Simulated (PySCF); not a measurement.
A PySCF script (with the pyscf-properties extension) for the NMR shieldings of SMILES C=CN(C)NCC(C)C, C₇H₁₆N₂, on a GFN2-xTB geometry:

```python
import basis_set_exchange as bse
import numpy as np
from pyscf import gto, dft
from pyscf.prop import nmr

atoms = """
C     2.831597    1.266120   -0.459222
C     2.780370   -0.063951   -0.424259
N     1.670929   -0.843044   -0.197695
C     1.844395   -2.212067    0.230012
N     0.491682   -0.261686    0.301070
C    -0.417952    0.152177   -0.760000
C    -1.686429    0.762761   -0.161461
C    -2.406007   -0.256846    0.716424
C    -2.605307    1.265586   -1.271546
H     3.751716    1.768569   -0.690372
H     1.978413    1.897747   -0.281337
H     3.671452   -0.645042   -0.619250
H     2.608455   -2.689085   -0.381130
H     0.899442   -2.734306    0.089460
H     2.131109   -2.288316    1.286344
H     0.717443    0.533584    0.899656
H    -0.671655   -0.746311   -1.329742
H     0.047778    0.868772   -1.453442
H    -1.392535    1.615590    0.462588
H    -2.764822   -1.085656    0.110848
H    -1.725532   -0.647923    1.467103
H    -3.257919    0.200084    1.214167
H    -2.099226    2.006544   -1.886782
H    -2.911456    0.439662   -1.910201
H    -3.496878    1.721183   -0.846758
"""
names = dict.fromkeys(["C", "N", "H"], "pcSseg-1")
basis = {el: gto.basis.parse(bse.get_basis(n, elements=[el], fmt="nwchem")) for el, n in names.items()}
mol = gto.M(atom=atoms, basis=basis, charge=0, verbose=0)
mf = dft.RKS(mol, xc="PBE0")
mf.grids.level = 2
mf.grids.alignment = dft.numint.BLKSIZE   # the property module wants whole blocks of grid points
mf.conv_tol = 1e-9
mf.kernel()

calc = nmr.RKS(mf)   # GIAO
C = mf.mo_coeff
Co = C[:, mf.mo_occ > 0]
resp = mf.gen_response(singlet=True, hermi=2)
def vind(x):   # induced exchange potential for any number of trial vectors
    d = np.einsum("pi,xij,qj->xpq", C, 2 * x.reshape(-1, C.shape[1], Co.shape[1]), Co, optimize=True)
    return np.einsum("xpq,pi,qj->xij", resp(d - d.transpose(0, 2, 1)), C, Co, optimize=True).ravel()
mo1, _ = nmr.rhf.solve_mo1(calc, with_cphf=vind)
sigma = calc.kernel(mo1)
for i, s in enumerate(sigma):   # ppm
    w = np.linalg.eigvalsh((s + s.T) / 2)
    print("%2d %-2s iso %8.1f  s11 %8.1f  s22 %8.1f  s33 %8.1f" % (i, mol.atom_pure_symbol(i), w.mean(), *w))
```

Question: What are the results?

Answer: 
```
 0 C  iso    106.6  s11     21.9  s22    121.5  s33    176.4
 1 C  iso     39.6  s11    -70.5  s22     65.4  s33    123.9
 2 N  iso    143.4  s11     90.0  s22    137.9  s33    202.5
 3 C  iso    141.1  s11    108.8  s22    130.2  s33    184.3
 4 N  iso    154.4  s11    107.9  s22    126.2  s33    229.3
 5 C  iso    128.6  s11     99.9  s22    130.1  s33    155.9
 6 C  iso    156.0  s11    150.9  s22    156.3  s33    160.7
 7 C  iso    164.9  s11    148.7  s22    159.4  s33    186.6
 8 C  iso    163.8  s11    147.9  s22    154.6  s33    189.0
 9 H  iso     27.9  s11     25.6  s22     26.3  s33     31.9
10 H  iso     28.1  s11     25.1  s22     26.9  s33     32.1
11 H  iso     25.5  s11     22.3  s22     25.7  s33     28.4
12 H  iso     29.1  s11     25.0  s22     26.7  s33     35.5
13 H  iso     28.7  s11     24.0  s22     28.2  s33     33.9
14 H  iso     28.7  s11     25.0  s22     25.9  s33     35.1
15 H  iso     29.4  s11     23.3  s22     31.5  s33     33.6
16 H  iso     29.5  s11     25.7  s22     30.6  s33     32.3
17 H  iso     28.3  s11     22.1  s22     31.0  s33     31.7
18 H  iso     30.4  s11     26.7  s22     29.4  s33     35.1
19 H  iso     31.3  s11     28.3  s22     28.7  s33     36.8
20 H  iso     29.6  s11     23.6  s22     30.4  s33     34.7
21 H  iso     30.8  s11     26.6  s22     28.1  s33     37.7
22 H  iso     30.6  s11     25.8  s22     28.6  s33     37.4
23 H  iso     31.1  s11     27.4  s22     29.1  s33     36.6
24 H  iso     30.5  s11     26.2  s22     27.9  s33     37.5
```

These numbers come from an equivalent density-fitted implementation of the same equations, which agrees with the script to about 0.01 ppm for H and up to a few tenths of a ppm for heavy atoms, so last digits may differ.

Question: Turn these shieldings into chemical shifts. Referencing at the same level of theory: 13C (σref 186.93) and 1H (σref 31.72) against TMS; 15N (σref 267.73) vs NH3.

Answer: Averaging equivalent atoms: C 1: 147.3; C 0: 80.3; C 5: 58.3; C 3: 45.8; C 6: 31.0; C 7/8: 22.6; N 2: 124.3; N 4: 113.3; H 11: 6.25; H 9: 3.80; H 10: 3.66; H 12/13/14: 2.90; H 16/17: 2.81; H 15: 2.27; H 18: 1.29; H 19/20/21/22/23/24: 1.07 ppm. Experimental scales use liquid or dissolved standards, which lie at an offset from isolated NH3 (liquid NH3: subtract about 20 ppm).

Size and cost of the density-fitted run: 233 basis functions, 62 s wall time on 1 thread of an Arm Neoverse V1, shared host; peak memory 1.1 GiB.
